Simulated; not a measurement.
Reactions of CH3CdCl, SMILES `[CH3][Cd][Cl]`.

Computed with an electronic-structure code on PBE0-D4/def2-TZVP structures; ΔE is electronic, products minus reactants. CCSD(T)/CBS is the MP2 limit (def2-TZVPP, def2-QZVPP) plus CCSD(T) − MP2 in def2-TZVPP, frozen cores. This one scheme is used for every species, atoms too. DFT in def2-TZVPP. No spin–orbit coupling; open shells (•) take unrestricted orbitals. Spin–orbit coupling would lower the free atoms: a little for C, Cl. Elements past krypton have def2 core potentials. Bonds to Br, Cd are less sure, by a few kJ/mol each and by 10 to 20 or more in all where they break to atoms, as the def2 sets lack core-valence functions. Scalar relativity is left out up to krypton. One conformer a species, not always the lowest.

| reaction | CCSD(T)/CBS(def2) (kJ/mol) |
| --- | --- |
| `[CH3][Cd][Cl]` + `B[SiH](F)CC` → `C[CH2][Cd][CH3]` + `B[SiH](F)Cl` | 66 |
| `[CH3][Cd][Cl]` + HBr → `[Cl][Cd][Br]` + CH₄ | -155 |
| `[CH3][Cd][Cl]` → C• + Cd (atom) + Cl• + 3 H• | ? |
| `[CH3][Cd][Cl]` + `FC[SiH2][SiH2]F` → `[F][Cd][Cl]` + `CC[SiH2][SiH2]F` | -102 |

Question: Fill in the missing values. (Best estimate.)

Answer: Computed: `[CH3][Cd][Cl]` → C• + Cd (atom) + Cl• + 3 H•: +1746.7 kJ/mol.

Largest T1 diagnostic: 0.015, for `[F][Cd][Cl]`.

Wall-clock times of runs on species here (2 to 14 atoms): PBE0-D4/def2-TZVPP single point (10 runs), 0.25 to 5.5 s each; CCSD(T)/def2-TZVPP single point (10 runs), 0.55 s to 15 min each. They ran on 2 to 4 threads of various AMD EPYC and Arm Neoverse processors (where recorded). Some hosts were shared, so the times are rough. The program was a development build.
